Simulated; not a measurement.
Species: Cm2+. Configuration: [Rn] 5f8. Calculated with a radial shooting solver on a logarithmic mesh with Libxc functionals: scalar-relativistic Kohn-Sham, MS2 meta-GGA, spin-unpolarised, spherical densities, finite nucleus; meta-GGA in the generalised Kohn-Sham scheme; Fermi nuclear charge, rms radius 5.8153 fm.

Normalised radial functions P(r) = r R(r), r in bohr:

r	6s	6d
0.0009821	0.0754	0.0000
0.001575	0.0982	0.0000
0.002524	0.1213	0.0001
0.004047	0.1368	0.0003
0.006488	0.1283	0.0012
0.0104	0.0721	0.0038
0.01668	-0.0459	0.0119
0.02673	-0.1790	0.0333
0.04321	-0.1651	0.0782
0.06927	0.1150	0.1288
0.111	0.2710	0.0966
0.178	-0.2030	-0.0903
0.2854	-0.2625	-0.1705
0.4576	0.5373	0.1370
0.7336	-0.0631	0.2575
1.176	-1.0300	-0.2228
1.886	-0.5968	-0.6424
3.023	-0.0920	-0.5632
4.885	-0.0025	-0.2197
7.832	0.0000	-0.0283

6s: eigenvalue -66.270 eV, 5 radial nodes at r = 0.0142, 0.0591, 0.152, 0.333, 0.717 bohr, <r> = 1.36 bohr, 90 % of the charge inside 1.93 bohr. 6d (empty): eigenvalue -13.070 eV, 3 radial nodes at r = 0.146, 0.386, 0.982 bohr, <r> = 2.70 bohr, 90 % of the charge inside 4.09 bohr.

Cost: the run behind this took 0.17 s of wall time on one thread (processor not recorded).
